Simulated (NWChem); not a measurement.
System: C3H12InN; SMILES of its parts N.[In]([CH3])([CH3])[CH3]

Output (shortened):

```
             Northwest Computational Chemistry Package (NWChem) 7.3.0
             --------------------------------------------------------

 C1  symmetry detected

                             Geometry "geometry" -> ""
                             -------------------------

 Output coordinates in angstroms (scale by  1.889725989 to convert to a.u.)

  No.       Tag          Charge          X              Y              Z
 ---- ---------------- ---------- -------------- -------------- --------------
    1 In                  49.0000     0.00145871    -0.00042996    -0.21611636
    2 C                    6.0000    -2.12413745    -0.46207805    -0.46385414
    3 H                    1.0000    -2.39868041    -1.39809130     0.04839513
    4 H                    1.0000    -2.36427906    -0.59188243    -1.53123462
    5 H                    1.0000    -2.76588823     0.34644169    -0.07921862
    6 C                    6.0000     1.46480244    -1.61278296    -0.44225165
    7 H                    1.0000     1.08320423    -2.56910288    -0.05080460
    8 H                    1.0000     2.41042814    -1.37862093     0.07221713
    9 H                    1.0000     1.70196920    -1.76556945    -1.50724949
   10 C                    6.0000     0.66656396     2.07170827    -0.45391032
   11 H                    1.0000     0.69004783     2.34444839    -1.52109114
   12 H                    1.0000     1.68162948     2.22417693    -0.05417435
   13 H                    1.0000    -0.01478693     2.77704109     0.04814003
   14 N                    7.0000    -0.01312729     0.00487487     2.22066287
   15 H                    1.0000     0.83333871     0.42941780     2.59792487
   16 H                    1.0000    -0.07298277    -0.94132830     2.59506190
   17 H                    1.0000    -0.80695990     0.52892960     2.58719187

 Effective nuclear repulsion energy (a.u.)     509.1127680982

                                 NWChem DFT Module
                                 -----------------

 Summary of "ao basis" -> "ao basis" (spherical)
 ------------------------------------------------------------------------------
       Tag                 Description            Shells   Functions and Types
 ---------------- ------------------------------  ------  ---------------------
 In                         def2-svp                10       26   4s4p2d
 C                          def2-svp                 6       14   3s2p1d
 H                          def2-svp                 3        5   2s1p
 N                          def2-svp                 6       14   3s2p1d

            General Information
            -------------------
          SCF calculation type: DFT
          Wavefunction type:  closed shell.
          No. of atoms     :    17
          No. of electrons :    58
           Alpha electrons :    29
            Beta electrons :    29
          Charge           :     0
          Spin multiplicity:     1
          Use of symmetry is: off; symmetry adaption is: off
          Maximum number of iterations: 150
          AO basis - number of functions:   142
                     number of shells:    70
          Convergence on energy requested:  1.00D-06
          Convergence on density requested:  1.00D-05
          Convergence on gradient requested:  5.00D-04

              XC Information
              --------------
                      r^2SCAN Method XC Functional
               r^2SCAN metaGGA Exchange Functional  1.000
                     r^2SCAN Correlation Potential  1.000

             Grid Information
             ----------------
          Grid used for XC integration:  fine
          Radial quadrature: Mura-Knowles
          Angular quadrature: Lebedev.
          Tag              B.-S. Rad. Rad. Pts. Rad. Cut. Ang. Pts.
          ---              ---------- --------- --------- ---------
          In                  1.55      141          10.0       974
          C                   0.70       70          12.0       590
          H                   0.35       60          13.0       590
          N                   0.65       70          12.0       590
          Grid pruning is: on
          Number of quadrature shells:  1141
          Spatial weights used:  Erf1

      Superposition of Atomic Density Guess
      -------------------------------------

 Sum of atomic energies:        -391.16026317

      Non-variational initial energy
      ------------------------------

[...]

                         DFT ENERGY GRADIENTS

    atom               coordinates                        gradient
                 x          y          z           x          y          z
   1 In      0.002757  -0.000812  -0.408401    0.000001  -0.000019   0.000156
   2 C      -4.014038  -0.873201  -0.876557    0.000042  -0.000005  -0.000148
   3 H      -4.532849  -2.642009   0.091454    0.000216   0.000452  -0.000213
   4 H      -4.467840  -1.118496  -2.893614    0.000199   0.000050   0.000368
   5 H      -5.226771   0.654680  -0.149701    0.000391  -0.000328  -0.000174
   6 C       2.768075  -3.047718  -0.835734   -0.000004   0.000037  -0.000129
   7 H       2.046959  -4.854900  -0.096007    0.000101   0.000526  -0.000193
   8 H       4.555049  -2.605216   0.136471   -0.000529  -0.000062  -0.000230
   9 H       3.216255  -3.336442  -2.848289   -0.000146   0.000148   0.000370
  10 C       1.259623   3.914961  -0.857766   -0.000014  -0.000023  -0.000132
  11 H       1.304001   4.430365  -2.874445   -0.000056  -0.000194   0.000372
  12 H       3.177819   4.203085  -0.102375   -0.000511  -0.000169  -0.000193
  13 H      -0.027943   5.247847   0.090971    0.000314  -0.000420  -0.000226
  14 N      -0.024807   0.009212   4.196444    0.000003  -0.000009   0.002513
  15 H       1.574782   0.811482   4.909366   -0.000942  -0.000479  -0.000726
  16 H      -0.137917  -1.778853   4.903956    0.000068   0.001066  -0.000718
  17 H      -1.524933   0.999532   4.889084    0.000867  -0.000571  -0.000697
```

Level: r2SCAN/def2-SVP with def2 effective core potentials on In. Coordinates come from a PBE0/def2-SVP optimisation. No frequency run checked for a minimum. def2 effective core potentials on In; no spin-orbit coupling.

Problem. Write an input that gives this output.

Solution. One answer among several that fit: the input that was run:
```
start job
memory heap 200 mb stack 900 mb global 1100 mb
geometry units angstroms noautoz
  In    -0.007280     0.000250    -0.174656
  C      1.026029    -1.911904    -0.436556
  H      2.017432    -1.906789     0.044056
  H      1.183833    -2.116512    -1.507561
  H      0.443734    -2.751354    -0.024550
  C      1.119627     1.855847    -0.455787
  H      2.156768     1.762741    -0.096530
  H      0.645318     2.702474     0.065722
  H      1.165141     2.115724    -1.525462
  C     -2.189382     0.052926    -0.342953
  H     -2.491845    -0.012004    -1.400362
  H     -2.608588     0.988021     0.061098
  H     -2.657797    -0.794305     0.182951
  N      0.070045     0.009218     2.260929
  H     -0.563325     0.705745     2.651775
  H      1.006336     0.221817     2.603301
  H     -0.197206    -0.896289     2.645352
end
basis spherical
  * library def2-svp
end
ecp
  In library def2-ecp
end
dft
  xc r2scan
  grid fine
  iterations 150
  mulliken
end
task dft gradient
```
